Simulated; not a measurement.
Ionisation of neutral polonium, [Hg] 6p4, to [Hg] 6p3 as the strength of local exchange is varied. Method: scalar-relativistic Kohn-Sham, Slater X-alpha exchange (alpha = 2/3 is LDA exchange), no correlation, spin-polarised, spherical densities, point nucleus; open shells are filled with parallel spins first (spin-orbit coupling, left out, can overturn this in heavy ions); computed with a radial shooting solver on a logarithmic mesh with Libxc functionals.

alpha = 0.645: E(Po) (hartree) -22159.6969; exchange (hartree) -369.6159; IE (eV) 6.930; -e of the level emptied (eV) 3.789 (6p); <r> of it (bohr) 2.919
alpha = 0.667: E(Po) (hartree) -22172.3893; exchange (hartree) -382.4478; IE (eV) 7.074; -e of the level emptied (eV) 3.924 (6p); <r> of it (bohr) 2.900
alpha = 0.717: E(Po) (hartree) -22201.2632; exchange (hartree) -411.6661; IE (eV) 7.408; -e of the level emptied (eV) 4.239 (6p); <r> of it (bohr) 2.858
alpha = 0.8: E(Po) (hartree) -22249.2791; exchange (hartree) -460.3371; IE (eV) 7.982; -e of the level emptied (eV) 4.784 (6p); <r> of it (bohr) 2.792
alpha = 0.962: E(Po) (hartree) -22343.3030; exchange (hartree) -555.9387; IE (eV) 9.168; -e of the level emptied (eV) 5.931 (6p); <r> of it (bohr) 2.675

NIST Atomic Spectra Database: 8.418 eV (measured). The Delta-SCF value meets it near alpha = 0.86. Open shells are spherical and high-spin; term and fine-structure splittings are not resolved. Spin-orbit splitting is averaged out at the scalar-relativistic level.

Time and hardware: 10 timed runs behind this took 0.39 to 0.42 s of wall time each (median 0.41 s), on one thread (processor not recorded).
